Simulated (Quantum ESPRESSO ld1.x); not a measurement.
Species: the mendelevium ion Md21+. Configuration: [Hg] (the NIST ground configuration). Method: Dirac Kohn-Sham, relativistic LDA (MacDonald-Vosko exchange, VWN5 correlation), spin-unpolarised, spherical densities, point nucleus; computed with ld1.x of Quantum ESPRESSO 7.5.

X-ray form factor f0, the Fourier transform of the density (f0(0) = 80):

sin(theta)/lambda (1/angstrom),f0 (electrons)
0.05,79.740
0.1,78.973
0.15,77.729
0.2,76.060
0.25,74.031
0.3,71.715
0.4,66.530
0.5,61.080
0.6,55.808
0.8,46.709
1,39.752
1.25,33.250
1.5,28.184
2,20.666

Timing: the calculation behind this took 0.96 s of wall time on one thread of Intel Xeon at 2.6 GHz. The host was shared with other jobs.
